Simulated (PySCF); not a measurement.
## Pa⁵²⁺: ionisation energy

Pa⁵²⁺ [Kr] 4d3 (4F) → Pa⁵³⁺ [Kr] 4d2 (3F), as a difference of total energies. Calculation: PySCF 2.14, in an even-tempered Gaussian basis (18 s from 6.9 bohr⁻², ratio 2.5; 14 p from 9 bohr⁻², ratio 2.5; 8 d from 9 bohr⁻², ratio 2.5; 4 f from 38 bohr⁻², ratio 2.7; 3 g from 57 bohr⁻², ratio 2.7); scalar relativity by spin-free X2C-1e. Correlated levels: outer shells: [Ar] 3d10 frozen; virtual orbitals above 40 to 60 times the deepest correlated orbital energy dropped. The calculations carry no spin-orbit coupling.

```tsv
method	ionisation energy (eV)
UHF	3014.6
LDA	3016.1
PBE	3016.2
PBE0	3016.3
r2SCAN	3016.8
MP2 (outer shells)	3014.5
SCS-MP2 (outer shells)	3014.4
```

Spin-orbit coupling is strong in these open shells (close to jj coupling). The scalar numbers leave it out and a first-order estimate fails, so it can dominate the gap to the real levels.

Breit and QED terms and the two-electron picture change are absent.

For comparison: 3040 ± 4 eV (theoretical estimate listed by NIST; NIST Atomic Spectra Database, ionization energies).
